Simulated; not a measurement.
Reactions of BFGaH6NSi, SMILES `[NH2][Ga]([SiH3])[BH]F`.

Program: an electronic-structure code. Geometries: PBE0-D4/def2-TZVP. ΔE: electronic, gas phase. CCSD(T)/CBS adds triple-zeta CCSD(T) − MP2 to the extrapolated MP2 energy (def2 sets, frozen cores). This one scheme is used for every species, atoms too. For atomizations the MP2-based limit and the directly extrapolated one differ by several kJ/mol either way, and by 10 to 25 for some Ge, Se and Sn compounds, so smaller differences from it don't rank the levels. Double bonds are as drawn, so ΔE can hold a change between cis and trans. DFT in def2-TZVPP. B3LYP here is the variant with VWN-RPA as its local correlation; programs differ in this. No spin–orbit coupling; open shells (•) take unrestricted orbitals. Spin–orbit coupling would lower the free atoms: a little for B, F, Si; clearly for Ga. Elements past krypton have def2 core potentials. For Ga, Ge, In outer-core shells are correlated without core-valence functions, so the limit isn't a true one: a few kJ/mol of doubt a bond, and 10 to 20 or more in all where bonds break to atoms. Scalar relativity is left out up to krypton. Each species was taken in one conformer, which may not be the lowest. Close contacts that the SMILES don't draw, and that count in the energies: N···B 1.97 Å in `B/C=N\BF`.

| reaction | CCSD(T)/CBS(def2) (eV) |
| --- | --- |
| `[NH2][Ga]([SiH3])[BH]F` → B• + F• + Ga• + 6 H• + N• + Si• | 36.32 |
| `[NH2][Ga]([SiH3])[BH]F` + `C[NH][GeH3]` → `C[N]([GeH3])BF` + `[NH2][GaH][SiH3]` | -1.79 |
| `[NH2][Ga]([SiH3])[BH]F` + `C=C/C=C\O` → `O/C=C/BF` + `C=[CH][Ga]([NH2])[SiH3]` | ? |
| `[NH2][Ga]([SiH3])[BH]F` + `C=CC` → `C=[CH][Ga]([NH2])[SiH3]` + `CBF` | ? |
| `[NH2][Ga]([SiH3])[BH]F` + H₂ → `[NH2][GaH][SiH3]` + `BF` | -0.45 |
| `[NH2][Ga]([SiH3])[BH]F` + `[OH][InH2]` → `FB[O][InH2]` + `[NH2][GaH][SiH3]` | -2.08 |
| `[NH2][Ga]([SiH3])[BH]F` + `OBO` → `OBOBF` + `[NH2][GaH][SiH3]` | -1.55 |
| `[NH2][Ga]([SiH3])[BH]F` + `C#C` → `C#[C][Ga]([NH2])[SiH3]` + `BF` | ? |
| `[NH2][Ga]([SiH3])[BH]F` + `C#COC` → `C#[C][Ga]([NH2])[SiH3]` + `COBF` | -3.23 |
| `[NH2][Ga]([SiH3])[BH]F` + `BC=N` → `B/C=N\BF` + `[NH2][GaH][SiH3]` | -1.18 |

Question: Fill in the missing values. (An estimate is asked.)

Answer: the program gave: `[NH2][Ga]([SiH3])[BH]F` + `C=C/C=C\O` → `O/C=C/BF` + `C=[CH][Ga]([NH2])[SiH3]`: -0.90 eV; `[NH2][Ga]([SiH3])[BH]F` + `C=CC` → `C=[CH][Ga]([NH2])[SiH3]` + `CBF`: -0.74 eV; `[NH2][Ga]([SiH3])[BH]F` + `C#C` → `C#[C][Ga]([NH2])[SiH3]` + `BF`: -0.72 eV.

Largest T1 diagnostic: 0.017, for `[OH][InH2]`.

Wall-clock times of runs on species here (2 to 13 atoms): PBE0-D4/def2-TZVPP single point (21 runs), 0.05 to 6 s each on 2 to 4 threads, plus one NVIDIA H100 GPU for one of the runs; CCSD(T)/def2-TZVPP single point (21 runs), 0.1 s to 5.2 min each on 2 to 4 threads, plus one NVIDIA H100 GPU for 3 of the runs; PBE0-D4/def2-TZVP relaxation (21 runs), 0.15 s to 3.1 min each on 2 to 4 threads, plus one NVIDIA H100 GPU for 3 of the runs; PBE0-D4/def2-TZVP vibrational analysis (17 runs), 0.15 s to 3.3 min each on 2 to 4 threads, plus one NVIDIA H100 GPU for one of the runs. They ran on various AMD EPYC, Arm Neoverse and Intel Xeon processors (where recorded). Some hosts and some GPUs were shared, so the times are rough. The program was a development build.
